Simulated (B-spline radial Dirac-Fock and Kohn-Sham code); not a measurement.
**Electron momentum distribution of U⁷⁴⁺: Compton profiles**

System: the U⁷⁴⁺ ion, [Ne] 3s2 3p6.

The run's input, task.json:

```json
{"items": [{
  "Z": 92,
  "q": 74,
  "cfg": [[1, 0, 2], [2, 0, 2], [2, 1, 6], [3, 0, 2], [3, 1, 6]],
  "A": 238,
  "rrms": 5.8571,
  "do": ["scatter"],
  "s": [0.0, 0.06, 0.07, 0.09, 0.11, 0.13, 0.15, 0.18, 0.22, 0.27, 0.32, 0.38, 0.46, 0.55, 0.66, 0.79, 0.94, 1.13, 1.36, 1.63, 1.95, 2.34, 2.8],
  "pz": [0, 0.1, 0.2, 0.3, 0.4, 0.5, 0.6, 0.8, 1.0, 1.2, 1.4, 1.6, 1.8, 2.0, 2.5, 3.0, 4.0, 5.0, 7.0, 10.0, 15.0, 20.0, 30.0, 40.0, 60.0, 100.0],
  "hv_scatter": [5000, 8047.8, 17479.3, 30000, 100000, 200000, 500000, 1000000]
}]}
```

Launch: `python xray_run.py task.json out`

Method: the impulse approximation on Dirac-Fock densities. Computed with a radial B-spline solver. pz is in atomic units of momentum; subshell profiles are per electron, for a selection of subshells; open shells are spread over both j values by their weights.

```
 pz   J total  J 1s1/2   J 2s1/2   J 3s1/2   J 3p3/2
  5    0.4177  0.00738    0.0245    0.0374    0.0332
  7    0.3795  0.00733    0.0228    0.0268    0.0307
 10    0.3094  0.00723    0.0198    0.0139    0.0240
 15    0.2010  0.00699    0.0140   0.00537    0.0109
 20    0.1355  0.00668   0.00880   0.00474   0.00376
 30   0.07897  0.00589   0.00271   0.00272   0.00181
 40   0.04804  0.00500  0.000916  0.000723   0.00146
 60   0.01850  0.00333  0.000642  0.000157  0.000422
100  0.004567  0.00132  0.000340  9.67e-05  3.09e-05
```

Problem. What is the peak value J(0), and which subshell contributes most to it?

Solution. J(0) = 0.4596. The 3p3/2 subshell gives the largest part, 30 %.

Mean momentum ⟨p⟩ by subshell (a.u.): 1s1/2 111, 2s1/2 40.0, 2p1/2 51.7, 2p3/2 41.8, 3s1/2 21.4, 3p1/2 25.2, 3p3/2 22.4.
